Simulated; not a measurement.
Values are calculated unless marked as measured or tabulated.
Effect of the nuclear size on neutral meitnerium, [Rn] 5f14 6d7 7s2. Level of theory: Dirac Kohn-Sham, PBE, spin-unpolarised, spherical densities, finite nucleus; open shells fill j = l - 1/2 first; Fermi nuclear charge, rms radius 6.02 fm (a radial shooting solver on a logarithmic mesh with Libxc functionals). The rms radius is varied about that value; shifts are against it.

rms radius (fm)  total energy shift (eV)  density at nucleus (e/bohr^3)  1s1/2 shift (meV)  2s1/2 shift (meV)  6s1/2 shift (meV)  6p1/2 shift (meV)  7s1/2 shift (meV)  6d5/2 shift (meV)  7p1/2 (empty) shift (meV)
5.1046                              -566                      3.083e+07            -205000             -42100               -191              -18.8              -17.7               7.85                       1.39
5.5079                              -318                      2.888e+07            -115000             -23600               -107              -10.6              -9.93               4.41                      0.781
6.0196                                 0                      2.675e+07              0.000              0.000              0.000              0.000              0.000              0.000                      0.000
6.4651                               280                      2.515e+07             101000              20800               94.1               9.38               8.72              -3.89                     -0.685
6.8383                               517                      2.395e+07             187000              38400                174               17.4               16.1              -7.17                      -1.26

Slopes of the eigenvalues against <r^2> in GHz/fm^2, as finite differences over the two radii next to the reference (eigenvalue slopes, not the field-shift constants of lines): 1s1/2 4570000, 2s1/2 938000, 6s1/2 4240, 6p1/2 421, 7s1/2 393, 6d5/2 -175, 7p1/2 (empty) -30.9.

Timing: 5 timed runs behind this needed 0.33 to 0.35 s of wall time each (median 0.35 s), on one thread (processor not recorded).
